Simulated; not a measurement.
Species: CHS$_{2}$, charge 1, singlet. CHS2+ (SMILES S=C=[SH+]).
B3LYP-D3(BJ)/def2-TZVP minimum from the program:
```xyz
4

S      1.5692    -0.3050     0.1177
C      0.0958    -0.0321     0.0255
S     -1.4865     0.3413    -0.1827
H     -1.8991    -0.3890     0.8868
```
Charge +1, spin multiplicity 1.

Total energies in cc-pV(T+d)Z, 16 correlated electrons, 11 frozen orbitals. Radicals and triplets start from unrestricted determinants; spin-orbit coupling is neglected. Cores are frozen in correlated methods. No relativity. The restricted determinant of CHS2+ (S=C=[SH+], singlet) is unstable towards broken spin symmetry in at least one set run.

| method | program | energy (Eh) | minus CCSDT(Q) (mEh) |
|---|---|---|---|
| HF | unnamed code | -833.24248 | 543.49 |
| MP2 | unnamed code | -833.72839 | 57.58 |
| CCSD | unnamed code | -833.75044 | 35.53 |
| CCSD(T) | unnamed code | -833.78245 | 3.52 |
| CCSDT(Q) | unnamed code | -833.78597 | 0.00 |

Rough core times of the program's runs on a shared machine: CCSD(T) under 20 s, CCSDT(Q) 10 min.
